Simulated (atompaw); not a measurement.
**How hard is this Br (Z = 35) PAW (atompaw) potential?**

```
Element                 : Br
Generator               : atompaw 4.2.0.5
Type                    : PAW
Functional              : PBE
Relativity              : scalar-relativistic
Frozen core             : [Ar]
Valence charge          : 17
Reference configuration : 3d10 4s2 4p4.5 (charge +0.5)
Partial waves           : 4s (bound); 4s channel at 1.2 Ry; 4p (bound); 4p channel at 0.9 Ry; 3d (bound); 3d channel at -0.1 Ry
Local potential         : vpsmatchnc scheme with l = 3 at 0 Ry, radius 1.30 bohr
Core correction         : smooth core density matched at 0.85 bohr
Augmentation charge     : sinc compensation charge, radius 1.45 bohr; PAW radius 1.70 bohr; waves and projectors: bloechl
```

The pseudo-atom Hamiltonian at the reference potential is diagonalised in spherical Bessel functions j_l(qr) that vanish at 20 bohr, with q² up to the cutoff. All-electron valence levels (Ry): 4s -1.8444, 4p -0.9189, 3d -5.2981.

How do the lowest levels (Ry) of each channel move with the cutoff, and are there ghosts?

```tsv
cutoff (Ry)	s #1	s #2	s #3	p #1	p #2	d #1	f #1	Σ f·Δε (mRy)
8	-1.8516	-0.2054	-0.0301	-0.9038	-0.0895	-0.5792	0.0392	47271.3
18	-1.8546	-0.2056	-0.0301	-0.9172	-0.0908	-3.0354	0.0392	22655.1
30	-1.8558	-0.2059	-0.0302	-0.9175	-0.0909	-4.1307	0.0392	11703.3
50	-1.8574	-0.2066	-0.0304	-0.9188	-0.0910	-4.8647	0.0392	4360.4
80	-1.8616	-0.2071	-0.0306	-0.9190	-0.0910	-5.1840	0.0392	1176.4
120	-3.8078	-1.8400	-0.2065	-0.9191	-0.0912	-5.2849	0.0392	142.3
180	-4.8585	-1.8443	-0.2065	-1.4870	-0.9188	-5.2976	0.0392	5.9
300	-4.9034	-1.8444	-0.2065	-1.6263	-0.9189	-5.2981	0.0392	0.0
400	-4.9035	-1.8444	-0.2065	-1.6268	-0.9189	-5.2981	0.0392	0.0
```

Result: ghost states, extra bound levels that the all-electron valence spectrum of the same l lacks: s at -66.7 eV, p at -22.1 eV (a true bound ghost makes a file unfit for plane-wave use); 10 mRy is reached at 180 Ry and 1 mRy at 230 Ry.

Timing: the atompaw run behind this took 6.3 s on one thread (processor not recorded).
